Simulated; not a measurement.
H₈N₃Si₃, charge +1, singlet, at a GFN2-xTB geometry (a state made from the parent by changing its charge); BHLYP/STO-3G run with an electronic-structure code.

The input:
Input:
```yaml
crystal:
  periodic: [false, false, false]
  atoms:
    - {symbol: N, position_ang: [0.62299801, -1.54036233, 0.08250806]}
    - {symbol: Si, position_ang: [1.73964170, -0.32533015, -0.18897763]}
    - {symbol: N, position_ang: [1.11405294, 1.22550422, -0.16891072]}
    - {symbol: Si, position_ang: [-0.60285170, 1.73300251, 0.00928528]}
    - {symbol: N, position_ang: [-1.49639650, 0.25526403, -0.12757313]}
    - {symbol: Si, position_ang: [-1.16019011, -1.39605226, 0.27350873]}
    - {symbol: H, position_ang: [0.95028882, -2.49475643, 0.13332461]}
    - {symbol: H, position_ang: [3.13092010, -0.59443914, -0.43434845]}
    - {symbol: H, position_ang: [1.74763573, 2.00385493, -0.28412092]}
    - {symbol: H, position_ang: [-0.88752388, 2.57630217, -1.14445312]}
    - {symbol: H, position_ang: [-0.67403132, 2.35717295, 1.32784228]}
    - {symbol: H, position_ang: [-2.47003439, 0.41044644, -0.34095973]}
    - {symbol: H, position_ang: [-1.73856370, -2.26547213, -0.74299525]}
    - {symbol: H, position_ang: [-1.41567068, -1.73863140, 1.67011209]}
basis:
  gaussian:
    orbitals: STO-3G
hamiltonian:
  xc: {name: BHLYP}
total_charge: 1
accuracy: high
```

Predict the main parts of the log of this run.


```
Functional definition: BHLYP
1124 factors; integrals over basis functions are off by at most 2.3e-9 eV
mean field evaluation 1: about -27890.4181 eV, gradient 4.6e1 eV
mean field evaluation 2: about -27891.8491 eV, gradient 4.2e1 eV
mean field evaluation 4: about -27897.0066 eV, gradient 1.0e0 eV
mean field evaluation 8: about -27897.0047 eV, gradient 1.3e-2 eV
mean field evaluation 16: about -27897.0047 eV, gradient 4.1e-7 eV
mean field -27897.00467359 eV, -1025.1960124856 hartree, gradient 1.1e-8 eV, S^2 0.000000; 0 other end points of the search recorded, 0 dependent functions left out
reference -27897.00470211 eV, -1025.1960135337 hartree; 35, 35 occupied and 15, 15 virtual orbitals, 1124 factors
Total energy: -27897.00470211 eV, -1025.1960135337 hartree
```
